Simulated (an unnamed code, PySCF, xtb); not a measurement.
Stretching the B1–H3 bond in ammonia borane (SMILES [BH3-][NH3+]) (multiplicity 1 held, fragments rigid). Energies count from the point at 1.208 Å.
Geometry at that point (charge 0, multiplicity 1):
```xyz
8

B     -0.9203     0.1316    -0.0195
N      0.7209    -0.1031     0.0153
H     -1.3246    -0.6219    -0.8730
H     -1.0623     1.2986    -0.2980
H     -1.2988    -0.1498     1.0928
H      0.9452    -1.0672     0.2439
H      1.1584     0.4938     0.7113
H      1.1375     0.1100    -0.8865
```

```
level                                  energy at R = 3.866 Å (kcal/mol)  cost
-------------------------------------  --------------------------------  ----
GFN2-xTB                                                         109.68     -
R-HF/3-21G                                                       164.76     -
R-HF/6-31G*                                                      161.13     -
U-PBE/cc-pVTZ                                                    103.17     -
R-B3LYP/cc-pVTZ                                                  124.27    ×1
R-wB97X-V/cc-pVTZ                                                140.95    ×3
R-MP2/cc-pVTZ                                                    140.46     -
R-SCS-MP2/cc-pVTZ                                                137.13     -
R-CCSD/cc-pVTZ                                                   116.31     -
U-CCSD(T)/cc-pVTZ                                                107.61     -
CASSCF(2,2)/cc-pVTZ                                               94.09     -
SC-NEVPT2 on CASSCF(2,2)/cc-pVTZ                                 103.17     -
FIC-NEVPT4(SD) on CASSCF(2,2)/cc-pVTZ                            105.95     -
FIC-MRCISD+Q on CASSCF(2,2)/cc-pVTZ                              106.35     -
```

The rows run from 94.09 (CASSCF(2,2)/cc-pVTZ) to 164.76 kcal/mol (R-HF/3-21G). With the bond stretched this far, R-CCSD ends too high (116.31 kcal/mol, against 106.35 from FIC-MRCISD+Q), as the other restricted single-reference rows do: this is a failure of these methods on a closed-shell reference, not the bond's true energy.

R- and RO- levels are restricted; in cc, def2 and unpolarised 6-31G sets they are followed outwards from rest. Unrestricted levels (U-) break spin symmetry where that is lower. Active spaces are followed from a long bond inwards. Curves can end on different states.

Cores are frozen in the correlated methods. Rows in 3-21G, 6-31G* carry no dispersion term and start afresh at each structure (6-31G* with six Cartesian d functions).

Doubts at one or more of the structures used: a restricted determinant that unrestricted orbitals would lower (R-HF/3-21G, R-HF/6-31G*, R-B3LYP/cc-pVTZ, R-wB97X-V/cc-pVTZ, R-MP2/cc-pVTZ, R-SCS-MP2/cc-pVTZ, R-CCSD/cc-pVTZ); a spin-contaminated determinant (U-PBE/cc-pVTZ, U-CCSD(T)/cc-pVTZ); other coupled-cluster roots lie near (R-CCSD/cc-pVTZ); T1 above 0.05 (R-CCSD/cc-pVTZ).

Codes used: the unnamed code with Gaussian orbitals; PySCF for 3-21G rows, 6-31G* rows; xtb for the GFN methods. Each number belongs to the level named beside it. The GFN methods have no spin term and hold the electronic entropy of 300 K.

Costs are rough ratios of core time to R-PBE/cc-pVTZ (about 1.9 s over the structures, on one shared machine); a dash marks a level with no comparable run of its own.
